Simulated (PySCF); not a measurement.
Al2(mu-H)2(F)4 (Al2F4H2), SMILES [F][AlH][F].[F][AlH][F] (of the two monomers; the molecule is their bridged dimer), neutral, multiplicity 1.

The structure is a stationary point at B3LYP-D3(BJ)/def2-SVP. The isomer is the one that the SMILES or the coordinates give; other isomers of the formula were not compared.

Calculation: C-PCM-ωB97X/def2-SVP (PySCF 2.14.0).

The values are the electrostatic part of the solvation free energy, E(continuum) − E(gas) at the gas-phase geometry, in a cavity of scaled van der Waals radii (PySCF's table); cavitation and dispersion terms are not included. A continuum can't describe solvent molecules that bind to the metal. In vacuum the orbital gap is 13.50 eV. The dipole moment in vacuum is 0.00 D.

```tsv
solvent	ε	ΔG(elec) (kcal/mol)	dipole (D)	gap (eV)
water	78.36	-12.7	0.00	13.37
chlorobenzene	5.70	-10.5	0.00	13.40
chloroform	4.71	-10.0	0.00	13.40
```
